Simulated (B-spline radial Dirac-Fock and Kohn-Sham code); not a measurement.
# Electron momentum distribution of U⁵⁷⁺: Compton profiles

System: uranium as U⁵⁷⁺, configuration [Ar] 3d10 4s2 4p5.

Input of the calculation (task.json; shells as n, l, electrons):

```json
{"items": [{
  "Z": 92,
  "q": 57,
  "cfg": [[1, 0, 2], [2, 0, 2], [2, 1, 6], [3, 0, 2], [3, 1, 6], [3, 2, 10], [4, 0, 2], [4, 1, 5]],
  "A": 238,
  "rrms": 5.8571,
  "do": ["scatter"],
  "s": [0.0, 0.05, 0.1, 0.15, 0.2, 0.25, 0.3, 0.35, 0.4, 0.45, 0.5, 0.6, 0.7, 0.8, 0.9, 1.0, 1.1, 1.2, 1.4, 1.6, 1.8, 2.0, 2.5, 3.0, 3.5, 4.0, 5.0, 6.0],
  "pz": [0, 0.1, 0.2, 0.3, 0.4, 0.5, 0.6, 0.8, 1.0, 1.2, 1.4, 1.6, 1.8, 2.0, 2.5, 3.0, 4.0, 5.0, 7.0, 10.0, 15.0, 20.0, 30.0, 40.0, 60.0, 100.0],
  "hv_scatter": [5000, 10000, 20000, 30000, 50000, 100000, 200000, 1000000]
}]}
```

Run with: `python xray_run.py task.json out`

The computed values come from an atomic code on a B-spline grid: the impulse approximation on configuration-average Dirac-Fock orbitals. pz is in atomic units of momentum; subshell profiles are per electron, for a selection of subshells; open shells are spread over both j values by their weights.

| pz | J total | J 3s1/2 | J 3p3/2 | J 4s1/2 | J 4p3/2 |
| --- | --- | --- | --- | --- | --- |
| 0 | 1.240 | 0.0568 | 0.0367 | 0.0972 | 0.0660 |
| 0.5 | 1.237 | 0.0565 | 0.0367 | 0.0958 | 0.0660 |
| 0.6 | 1.236 | 0.0564 | 0.0367 | 0.0952 | 0.0660 |
| 0.8 | 1.232 | 0.0562 | 0.0367 | 0.0938 | 0.0660 |
| 1 | 1.227 | 0.0559 | 0.0367 | 0.0919 | 0.0659 |
| 1.2 | 1.222 | 0.0555 | 0.0367 | 0.0897 | 0.0659 |
| 1.4 | 1.215 | 0.0550 | 0.0367 | 0.0871 | 0.0658 |
| 1.6 | 1.207 | 0.0545 | 0.0367 | 0.0843 | 0.0656 |
| 1.8 | 1.199 | 0.0539 | 0.0367 | 0.0812 | 0.0653 |
| 2 | 1.189 | 0.0533 | 0.0367 | 0.0779 | 0.0650 |
| 2.5 | 1.161 | 0.0514 | 0.0366 | 0.0688 | 0.0638 |
| 3 | 1.127 | 0.0492 | 0.0365 | 0.0593 | 0.0618 |
| 4 | 1.047 | 0.0441 | 0.0360 | 0.0413 | 0.0551 |
| 5 | 0.9562 | 0.0383 | 0.0352 | 0.0273 | 0.0455 |
| 7 | 0.7822 | 0.0266 | 0.0319 | 0.0145 | 0.0244 |
| 10 | 0.6040 | 0.0130 | 0.0237 | 0.0130 | 0.00839 |
| 15 | 0.4121 | 0.00499 | 0.00970 | 0.00522 | 0.00649 |
| 20 | 0.2606 | 0.00456 | 0.00314 | 0.00161 | 0.00276 |
| 30 | 0.1131 | 0.00242 | 0.00169 | 0.00111 | 0.000526 |
| 40 | 0.05719 | 0.000620 | 0.00131 | 0.000304 | 0.000462 |
| 60 | 0.01947 | 0.000144 | 0.000366 | 4.69e-05 | 0.000140 |
| 100 | 0.004642 | 8.80e-05 | 2.69e-05 | 2.95e-05 | 1.01e-05 |

J(0) = 1.240. The 4p3/2 subshell gives the largest part, 18 %.

Mean momentum ⟨p⟩ by subshell (a.u.): 1s1/2 111, 2s1/2 39.6, 2p1/2 51.4, 2p3/2 41.4, 3s1/2 20.1, 3p1/2 23.8, 3p3/2 20.9, 3d3/2 25.0, 3d5/2 24.1, 4s1/2 12.4, 4p1/2 13.9, 4p3/2 12.8.
